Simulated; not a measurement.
Input file for CH4AlBrOS (`C[O][Al]([SH])[Br]`):

```yaml
crystal:
  periodic: [false, false, false]
  atoms:
    - {symbol: C, position_ang: [0.325655, -1.577590, -0.234080]}
    - {symbol: O, position_ang: [-0.194915, -0.374572, 0.260681]}
    - {symbol: Al, position_ang: [-0.008352, 1.249762, -0.086184]}
    - {symbol: S, position_ang: [-1.107082, 2.718874, 1.057237]}
    - {symbol: Br, position_ang: [1.370005, 1.923784, -1.726822]}
    - {symbol: H, position_ang: [-0.488624, -2.212271, -0.596230]}
    - {symbol: H, position_ang: [1.030778, -1.418008, -1.057490]}
    - {symbol: H, position_ang: [0.845935, -2.112829, 0.565871]}
    - {symbol: H, position_ang: [-1.684899, 1.756548, 1.800018]}
basis:
  gaussian: {orbitals: def2-TZVPP}
correlation: {method: ccsd_t}
output: {orbitals: {seedname: orbitals}}
```

```sh
$ dft run in.yaml --threads 4 --pin off --events-out ev --progress --plain
```

Log, shortened:

```
Functional definition: HF
1518 factors; integrals over basis functions are off by at most 7.7e-4 eV
mean field evaluation 1: about -90533.4907 eV, gradient 3.7e1 eV
mean field evaluation 2: about -90533.7290 eV, gradient 3.8e1 eV
mean field evaluation 4: about -90536.8394 eV, gradient 3.8e0 eV
mean field evaluation 8: about -90536.9088 eV, gradient 3.6e-1 eV
mean field evaluation 16: about -90536.9096 eV, gradient 1.3e-6 eV
mean field -90536.90963167 eV, -3327.1700608426 hartree, gradient 1.3e-6 eV, S^2 0.000000; 0 other end points of the search recorded, 0 dependent functions left out
21 core orbitals not correlated: weight in the atoms' cores, before any rotation towards them, 1.000 or more for the frozen orbitals, at most 0.000 for the correlated occupied ones
reference -90536.90963167 eV, -3327.1700608426 hartree; 20, 20 occupied and 209, 209 virtual orbitals, 1518 factors
second order -25.29409495 eV of doubles, -0.00000000 eV of singles
cycle   1  -25.67607134 eV  change   -3.8e-1 eV  update   1.0e-1
cycle   2  -26.24953470 eV  change   -5.7e-1 eV  update   3.0e-2
cycle   3  -26.36724095 eV  change   -1.2e-1 eV  update   1.6e-2
cycle   4  -26.35308189 eV  change    1.4e-2 eV  update   3.8e-3
cycle   5  -26.35156186 eV  change    1.5e-3 eV  update   1.8e-3
cycle   6  -26.35222714 eV  change   -6.7e-4 eV  update   5.5e-4
cycle   7  -26.35183110 eV  change    4.0e-4 eV  update   2.2e-4
cycle   8  -26.35181729 eV  change    1.4e-5 eV  update   6.3e-5
cycle   9  -26.35185371 eV  change   -3.6e-5 eV  update   2.3e-5
perturbative correction -1.01127046 eV, -0.0371635038 hartree
Total energy: -90564.27275584 eV, -3328.1756371084 hartree
```

Hardware: 4 threads of a server CPU on a shared host. Wall time 3 min, peak host memory 5.2 GiB.

The correlation energy is -27.363 eV, 3.7 % of it from (T); the T1 diagnostic reads 0.0100.
